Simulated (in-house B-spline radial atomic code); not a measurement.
Ionisation energies along the 79-electron series, configuration [Xe] 4f14 5d10 6s1, as differences of self-consistent energies. NIST's values go from ground level to ground level; the uncertainty of those that are theory runs from under 0.1 % in few-electron ions to several per cent in heavy many-electron ones. Computed with an all-electron radial atomic-structure program (B-spline basis): non-relativistic Hartree-Fock, average of the configuration, point nuclei.

This level leaves out relativity, spin-orbit splitting included, which matters for heavy ions.

```json
{"ion": "Au", "configuration after": "[Xe] 4f14 5d10", "ionisation energy (eV)": "5.9", "IE/(q+1)² (eV)": "5.9159", "-ε less Coulomb ΔSCF (eV)": "0.091813", "tabulated value (eV)": "9.225554", "tabulated kind": "measured", "computed minus tabulated (eV)": "-3.3"}
{"ion": "Hg+", "configuration after": "[Xe] 4f14 5d10", "ionisation energy (eV)": "?", "IE/(q+1)² (eV)": "?", "-ε less Coulomb ΔSCF (eV)": "?", "tabulated value (eV)": "?", "tabulated kind": "measured", "computed minus tabulated (eV)": "?"}
{"ion": "Tl2+", "configuration after": "[Xe] 4f14 5d10", "ionisation energy (eV)": "24.5", "IE/(q+1)² (eV)": "2.7237", "-ε less Coulomb ΔSCF (eV)": "0.11961", "tabulated value (eV)": "29.852", "tabulated kind": "measured", "computed minus tabulated (eV)": "-5.3"}
{"ion": "Pb3+", "configuration after": "[Xe] 4f14 5d10", "ionisation energy (eV)": "35.9", "IE/(q+1)² (eV)": "2.2424", "-ε less Coulomb ΔSCF (eV)": "0.1243", "tabulated value (eV)": "42.33256", "tabulated kind": "measured", "computed minus tabulated (eV)": "-6.5"}
{"ion": "Bi4+", "configuration after": "[Xe] 4f14 5d10", "ionisation energy (eV)": "48.4", "IE/(q+1)² (eV)": "1.9367", "-ε less Coulomb ΔSCF (eV)": "0.12773", "tabulated value (eV)": "54.856", "tabulated kind": "measured", "computed minus tabulated (eV)": "-6.4"}
{"ion": "Po5+", "configuration after": "[Xe] 4f14 5d10", "ionisation energy (eV)": "62.0", "IE/(q+1)² (eV)": "1.7235", "-ε less Coulomb ΔSCF (eV)": "0.13052", "tabulated value (eV)": "69.1", "tabulated kind": "tabulated theory", "computed minus tabulated (eV)": "-7.1"}
{"ion": "At6+", "configuration after": "[Xe] 4f14 5d10", "ionisation energy (eV)": "76.7", "IE/(q+1)² (eV)": "1.5656", "-ε less Coulomb ΔSCF (eV)": "0.13292", "tabulated value (eV)": "85.1", "tabulated kind": "tabulated theory", "computed minus tabulated (eV)": "-8.4"}
{"ion": "Rn7+", "configuration after": "[Xe] 4f14 5d10", "ionisation energy (eV)": "92.4", "IE/(q+1)² (eV)": "1.4433", "-ε less Coulomb ΔSCF (eV)": "0.13505", "tabulated value (eV)": "102", "tabulated kind": "tabulated theory", "computed minus tabulated (eV)": "-9.6"}
{"ion": "Fr8+", "configuration after": "[Xe] 4f14 5d10", "ionisation energy (eV)": "109.0", "IE/(q+1)² (eV)": "1.3457", "-ε less Coulomb ΔSCF (eV)": "0.13697", "tabulated value (eV)": "120", "tabulated kind": "tabulated theory", "computed minus tabulated (eV)": "-11.0"}
{"ion": "Ra9+", "configuration after": "[Xe] 4f14 5d10", "ionisation energy (eV)": "126.6", "IE/(q+1)² (eV)": "1.2656", "-ε less Coulomb ΔSCF (eV)": "0.13872", "tabulated value (eV)": "140", "tabulated kind": "tabulated theory", "computed minus tabulated (eV)": "-13.4"}
{"ion": "Ac10+", "configuration after": "[Xe] 4f14 5d10", "ionisation energy (eV)": "145.0", "IE/(q+1)² (eV)": "1.1987", "-ε less Coulomb ΔSCF (eV)": "0.14033", "tabulated value (eV)": "161.1", "tabulated kind": "tabulated theory", "computed minus tabulated (eV)": "-16.1"}
{"ion": "Th11+", "configuration after": "[Xe] 4f14 5d10", "ionisation energy (eV)": "164.4", "IE/(q+1)² (eV)": "1.1419", "-ε less Coulomb ΔSCF (eV)": "0.14183", "tabulated value (eV)": "181", "tabulated kind": "tabulated theory", "computed minus tabulated (eV)": "-16.6"}
{"ion": "Pa12+", "configuration after": "[Xe] 4f14 5d10", "ionisation energy (eV)": "?", "IE/(q+1)² (eV)": "?", "-ε less Coulomb ΔSCF (eV)": "?", "tabulated value (eV)": "?", "tabulated kind": "tabulated theory", "computed minus tabulated (eV)": "?"}
{"ion": "U13+", "configuration after": "[Xe] 4f14 5d10", "ionisation energy (eV)": "205.8", "IE/(q+1)² (eV)": "1.0502", "-ε less Coulomb ΔSCF (eV)": "0.14455", "tabulated value (eV)": "227", "tabulated kind": "tabulated theory", "computed minus tabulated (eV)": "-21.2"}
{"ion": "Np14+", "configuration after": "[Xe] 4f14 5d10", "ionisation energy (eV)": "227.8", "IE/(q+1)² (eV)": "1.0127", "-ε less Coulomb ΔSCF (eV)": "0.1458", "tabulated value (eV)": "252", "tabulated kind": "tabulated theory", "computed minus tabulated (eV)": "-24.2"}
{"ion": "Pu15+", "configuration after": "[Xe] 4f14 5d10", "ionisation energy (eV)": "250.7", "IE/(q+1)² (eV)": "0.97933", "-ε less Coulomb ΔSCF (eV)": "0.14698", "tabulated value (eV)": "278", "tabulated kind": "tabulated theory", "computed minus tabulated (eV)": "-27.3"}
{"ion": "Am16+", "configuration after": "[Xe] 4f14 5d10", "ionisation energy (eV)": "274.4", "IE/(q+1)² (eV)": "0.94954", "-ε less Coulomb ΔSCF (eV)": "0.14811", "tabulated value (eV)": "305", "tabulated kind": "tabulated theory", "computed minus tabulated (eV)": "-30.6"}
{"ion": "Cm17+", "configuration after": "[Xe] 4f14 5d10", "ionisation energy (eV)": "299.0", "IE/(q+1)² (eV)": "0.92274", "-ε less Coulomb ΔSCF (eV)": "0.14919", "tabulated value (eV)": "332", "tabulated kind": "tabulated theory", "computed minus tabulated (eV)": "-33.0"}
{"ion": "Bk18+", "configuration after": "[Xe] 4f14 5d10", "ionisation energy (eV)": "?", "IE/(q+1)² (eV)": "?", "-ε less Coulomb ΔSCF (eV)": "?", "tabulated value (eV)": "?", "tabulated kind": "tabulated theory", "computed minus tabulated (eV)": "?"}
{"ion": "Cf19+", "configuration after": "[Xe] 4f14 5d10", "ionisation energy (eV)": "350.6", "IE/(q+1)² (eV)": "0.8764", "-ε less Coulomb ΔSCF (eV)": "0.15122", "tabulated value (eV)": "390", "tabulated kind": "tabulated theory", "computed minus tabulated (eV)": "-39.4"}
{"ion": "Es20+", "configuration after": "[Xe] 4f14 5d10", "ionisation energy (eV)": "377.6", "IE/(q+1)² (eV)": "0.85622", "-ε less Coulomb ΔSCF (eV)": "0.15218", "tabulated value (eV)": "421", "tabulated kind": "tabulated theory", "computed minus tabulated (eV)": "-43.4"}
{"ion": "Fm21+", "configuration after": "[Xe] 4f14 5d10", "ionisation energy (eV)": "405.4", "IE/(q+1)² (eV)": "0.83769", "-ε less Coulomb ΔSCF (eV)": "0.15311", "tabulated value (eV)": "453", "tabulated kind": "tabulated theory", "computed minus tabulated (eV)": "-47.6"}
{"ion": "Md22+", "configuration after": "[Xe] 4f14 5d10", "ionisation energy (eV)": "434.1", "IE/(q+1)² (eV)": "0.82062", "-ε less Coulomb ΔSCF (eV)": "0.154", "tabulated value (eV)": "486", "tabulated kind": "tabulated theory", "computed minus tabulated (eV)": "-51.9"}
{"ion": "No23+", "configuration after": "[Xe] 4f14 5d10", "ionisation energy (eV)": "463.6", "IE/(q+1)² (eV)": "0.80483", "-ε less Coulomb ΔSCF (eV)": "0.15487", "tabulated value (eV)": "520", "tabulated kind": "tabulated theory", "computed minus tabulated (eV)": "-56.4"}
```

Fill in the row of Hg+.

ionisation energy (eV): 14.4; IE/(q+1)² (eV): 3.6116; -ε less Coulomb ΔSCF (eV): 0.11172; tabulated value (eV): 18.75688; computed minus tabulated (eV): -4.3.

Fill in the row of Pa12+.

ionisation energy (eV): 184.7; IE/(q+1)² (eV): 1.0929; -ε less Coulomb ΔSCF (eV): 0.14323; tabulated value (eV): 203; computed minus tabulated (eV): -18.3.

Fill in the row of Bk18+.

ionisation energy (eV): 324.3; IE/(q+1)² (eV): 0.89847; -ε less Coulomb ΔSCF (eV): 0.15023; tabulated value (eV): 361; computed minus tabulated (eV): -36.7.

How far is this level of theory from the measured and semi-empirical values?

Over those 5 rows the differences run from -6.45 to -3.31 eV (mean absolute value 5.2 eV). The calculation leaves out relativity, correlation and, in open shells, the multiplet splittings that an average leaves out.

Cost: 48 timed runs behind this took 0.06 to 0.17 s of wall time each (median 0.11 s), on one thread (processor not recorded).
